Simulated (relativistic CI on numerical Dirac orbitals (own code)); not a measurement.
Radial Dirac CI calculation of Db³⁺.

Command:

```sh
python run_levels.py task.json out
```

Input:

```
atom Db  Z=105  charge=3  electrons=102
nucleus A=268  rms_radius_fm=5.9599
hamiltonian dirac-coulomb  breit=off  qed=on  c_scale=1
orbitals kli  potential=per-configuration
slater_scale 1
correlation none
mixing on
grid step=0.0125 r_max=64.9
scf mixing=0.05 start=previous max_iterations=150 tolerance=2e-08 node_fill=0.05
configurations
  [Rn] 5f14 6d2
end
```

Output:

```
SCF 1: [Rn] 5f14 6d2
 iter      energy (Ha)   residual   last orbital (Ha)
    1    -39691.055447   1.12e+00     -0.85499
    2    -39691.781910   1.06e+00     -0.87100
    3    -39696.184609   3.02e-01     -1.11922
    4    -39696.355013   1.11e-01     -1.19463
    5    -39696.450976   1.39e-02     -1.14913
    6    -39696.452717   1.91e-02     -1.14491
    7    -39696.458732   5.94e-03     -1.15224
    8    -39696.457262   2.21e-03     -1.14979
    9    -39696.458530   1.05e-03     -1.15010
   10    -39696.458453   1.91e-04     -1.14955
   11    -39696.458408   4.56e-05     -1.14946
   12    -39696.458417   1.18e-06     -1.14948
   13    -39696.458417   2.70e-07     -1.14948
   14    -39696.458417   7.51e-09     -1.14948
orbital energies (Ha): 5d5/2 -7.5035  5f5/2 -2.0984  5f7/2 -1.9777  6s -4.2310  6p1/2 -3.1797  6p3/2 -2.3327  6d3/2 -1.2102  6d5/2 -1.1495
configuration averages (Ha): Dirac-Coulomb, Breit, QED
  6d2                         -39696.458417    0.000000   44.441759
levels: no., configuration, term, J, E (cm-1), weight
   1 6d2                    3F   2                0.0  0.89
   2 6d2                    3F   3             7727.8  1.00
   3 6d2                    3P   0            13298.6  0.92
   4 6d2                    3F   4            13898.4  0.85
   5 6d2                    1D   2            15695.4  0.48
   6 6d2                    3P   1            17650.7  1.00
   7 6d2                    1G   4            24592.0  0.85
   8 6d2                    3P   2            26213.3  0.56
   9 6d2                    1S   0            45914.2  0.92
lowest total energy -39652.089784 Ha
end: converged
```

Against the reference input this run has: Breit term off, SCF mixing 0.05, start potential previous. The reference run ends at -39590.355501 Ha with Breit and QED terms.

With so few configurations and no correlation, terms lie too far apart (by 10 to 50 % or more near neutrality), their order can be wrong, and levels of other configurations are missing.
